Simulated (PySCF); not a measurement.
Compound: BCl2Et, C2H5BCl2.
SMILES: `CCB(Cl)Cl`

The calculation used PySCF, TDDFT wB97X-D/def2-SVPD, vertical, gas phase, core orbitals frozen in the response. The structure is a single PBE0-D3(BJ)/def2-SVP conformer in the gas phase; no vibrational or solvent corrections.

Orbital energies (eV): HOMO-3 -12.01, HOMO-2 -11.38, HOMO-1 -10.89, HOMO -10.79, LUMO 0.48, LUMO+1 1.58, LUMO+2 2.78.

Lowest singlets, with some entries withheld (?).

```
state  λ (nm)  f  main configurations (H = HOMO, L = LUMO)
   S1   204.5  ?                                 H→L (98%)
   S2   199.4  ?                               H-1→L (98%)
   S3   170.6  ?                               H-2→L (95%)
   S4   161.5  ?                               H-3→L (95%)
   S5   154.9  ?                  H-4→L (70%), H-5→L (23%)
   S6   152.7  ?                  H-5→L (65%), H-4→L (24%)
   S7   146.1  ?                H-1→L+1 (53%), H→L+1 (34%)
   S8   146.0  ?                H→L+1 (53%), H-1→L+1 (34%)
   S9   138.7  ?                             H-2→L+1 (88%)
  S10   137.5  ?                               H-6→L (88%)
```

Problem. Supply the missing values.

Solution. 
- S1: f = 0.0052
- S2: f = 0.0000
- S3: f = 0.127
- S4: f = 0.012
- S5: f = 0.053
- S6: f = 0.081
- S7: f = 0.069
- S8: f = 0.085
- S9: f = 0.0000
- S10: f = 0.015

Problem. How far apart are S7 and S9, in eV and cm⁻¹?

Solution. 8.937 − 8.483 = 0.454 eV, or about 3650 cm⁻¹.

Problem. What is the mean static polarisability from the same response equations?

Solution. 65.3 au (9.68 Å³), with principal values 54.6, 69.8 and 71.5 au.

Problem. Which level carries the most intensity, and what share of the listed sum of f?

Solution. S3, with f = 0.127 of 0.447, 28%.

On one thread, Intel Xeon at 2.50 GHz (x86_64), shared host with 64 logical CPUs at a one-minute load of 56, this took 44 s of wall time (grids of density and orbitals included) and 0.71 GiB of memory at its peak.
